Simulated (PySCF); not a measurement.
Gas-phase reaction: 3 CH₃GeH₃ + C₅H₆ (cyclopentadiene) → 3 GeH₄ + 2 C₄H₆ (butadiene)

Energies from PySCF, thermal terms from the rigid-rotor harmonic-oscillator model, ideal gas at 1 bar. † marks an energy on the PBE0/def2-TZVP geometry and frequencies; other levels use their own. All species are closed-shell singlets. B3LYP is the form with VWN-RPA correlation. Ge: all electrons, no relativistic terms.

B3LYP/def2-TZVP† gives ΔH°(298 K) = 183 kJ.

Problem. What do PBE/def2-SVP, PBE0/def2-QZVP†, ωB97M-V/def2-TZVP† give?

Solution. PBE/def2-SVP: 222 kJ; PBE0/def2-QZVP†: 244 kJ; ωB97M-V/def2-TZVP†: 236 kJ. For scale, ΔH°(298 K) is 183 kJ at this level, 236 kJ at ωB97M-V/def2-TZVP†, and runs from 154 to 276 kJ over the 19 levels computed.
